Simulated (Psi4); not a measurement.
Psi4 was given this input:
```
memory 2 GB

molecule {
-1 1
F    -0.99746614   -1.12059139   -0.70097454
Si    0.01274662   -0.03699652    0.01793959
F     1.18066654   -0.53093026   -1.03255443
F    -0.95822949   -0.11468405    1.34561246
F    -0.46470217    1.34877877   -0.65402209
F     1.21990319    0.47497708    1.01403257
}

set {
  basis def2-svp
}

energy('b3lyp')
print_variables()
```

Task: What does this run give for the total energy, nuclear repulsion energy, number of basis functions?

Result: 
- total energy: -788.5821 Eh
- nuclear repulsion energy: 372.9278 Eh
- number of basis functions: 88
